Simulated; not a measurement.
Input (r2SCAN/def2-TZVP):

Input:
```yaml
crystal:
  periodic: [false, false, false]
  atoms:
    - {symbol: Cr, position_ang: [-0.00000000, -0.00000000, -0.91763345]}
    - {symbol: Cl, position_ang: [0.00000000, 0.00000000, 1.29548252]}
basis:
  gaussian:
    orbitals: def2-TZVP
hamiltonian:
  xc: {name: r2SCAN}
magnetization: {spin_polarized: true, initial_magnetization: 5}
relax: {f_tol: 0.003, max_steps: 100}
```

Output:

```
Functional definition: r2SCAN
integrals: 0.02 GiB planned
685 factors; their error is unknown
mean field: 0.26 GiB planned
mean field evaluation 1: about -40922.0039 eV, gradient 8.6e1 eV
mean field evaluation 2: about -40740.8066 eV, gradient 1.8e2 eV
mean field evaluation 4: about -40943.7142 eV, gradient 1.0e1 eV
mean field evaluation 8: about -40944.1723 eV, gradient 7.6e-1 eV
mean field evaluation 16: about -40944.1614 eV, gradient 5.2e-5 eV
mean field evaluation 32: about -40942.6462 eV, gradient 5.5e0 eV
mean field evaluation 64: about -40942.2027 eV, gradient 1.2e0 eV
mean field -40944.16144992 eV, -1504.6701803351 hartree, gradient 5.2e-5 eV, S^2 8.779885; 9 other end points of the search recorded, 0 dependent functions left out
the calculation of the forces begins
reference -40944.16146904 eV, -1504.6701810379 hartree; 23, 18 occupied and 59, 64 virtual orbitals, 685 factors
relax step   1: F+E_penalty+E_count = -40944.16144992 eV  Δ(F+E_penalty+E_count) = +0.000e0 eV  max|allowed force component| = 2.955e-1 eV/Å  Δτ_max = 0.0000 Å  (276 SCF iters, accepted)
these checks for a lower state are left out or cut short: starts, cluster_reference, orbital_swaps, neighbouring_geometries, increment
integrals: 0.02 GiB planned
685 factors; their error is unknown
mean field: 0.26 GiB planned
mean field evaluation 96: about -40944.1793 eV, gradient 1.5e-3 eV
mean field -40944.16482750 eV, -1504.6703044590 hartree, gradient 7.7e-6 eV, S^2 8.779220; 0 other end points of the search recorded, 0 dependent functions left out
the calculation of the forces begins
reference -40944.16484661 eV, -1504.6703051614 hartree; 23, 18 occupied and 59, 64 virtual orbitals, 685 factors
relax step   2: F+E_penalty+E_count = -40944.16482750 eV  Δ(F+E_penalty+E_count) = -3.378e-3 eV  max|allowed force component| = 9.214e-2 eV/Å  Δτ_max = 0.0087 Å  (36 SCF iters, accepted)
these checks for a lower state are left out or cut short: starts, cluster_reference, orbital_swaps, neighbouring_geometries, increment
integrals: 0.02 GiB planned
685 factors; their error is unknown
mean field: 0.26 GiB planned
mean field -40944.16517099 eV, -1504.6703170819 hartree, gradient 7.1e-6 eV, S^2 8.778933; 0 other end points of the search recorded, 0 dependent functions left out
the calculation of the forces begins
reference -40944.16519010 eV, -1504.6703177841 hartree; 23, 18 occupied and 59, 64 virtual orbitals, 685 factors
relax step   3: F+E_penalty+E_count = -40944.16517099 eV  Δ(F+E_penalty+E_count) = -3.435e-4 eV  max|allowed force component| = 3.341e-3 eV/Å  Δτ_max = 0.0038 Å  (37 SCF iters, accepted)
these checks for a lower state are left out or cut short: starts, cluster_reference, orbital_swaps, neighbouring_geometries, increment
integrals: 0.02 GiB planned
685 factors; their error is unknown
mean field: 0.26 GiB planned
mean field -40944.16517139 eV, -1504.6703170966 hartree, gradient 3.1e-5 eV, S^2 8.778945; 0 other end points of the search recorded, 0 dependent functions left out
the calculation of the forces begins
reference -40944.16519050 eV, -1504.6703177988 hartree; 23, 18 occupied and 59, 64 virtual orbitals, 685 factors
relax step   4: F+E_penalty+E_count = -40944.16517139 eV  Δ(F+E_penalty+E_count) = -3.995e-7 eV  max|allowed force component| = 1.040e-3 eV/Å  Δτ_max = 0.0002 Å  (24 SCF iters, accepted)
integrals: 0.02 GiB planned
685 factors; their error is unknown
mean field: 0.26 GiB planned
mean field evaluation 128: about -40944.1652 eV, gradient 8.0e-2 eV
mean field evaluation 160: about -40943.0705 eV, gradient 2.0e0 eV
mean field -40944.16517139 eV, -1504.6703170966 hartree, gradient 3.1e-5 eV, S^2 8.778945; 6 other end points of the search recorded, 0 dependent functions left out
the calculation of the forces begins
reference -40944.16519050 eV, -1504.6703177988 hartree; 23, 18 occupied and 59, 64 virtual orbitals, 685 factors
Total energy: -40944.16519050 eV, -1504.6703177988 hartree
Atom 0 at    -0.000000     0.000000    -0.905309 Å, force     0.000000    -0.000000     0.001040 eV/Å
Atom 1 at     0.000000    -0.000000     1.283158 Å, force    -0.000000     0.000000    -0.001040 eV/Å
Dipole moment:    -0.000000     0.000000    -1.039631 e Å
```

The spin state was set by rule; other spins were not relaxed.
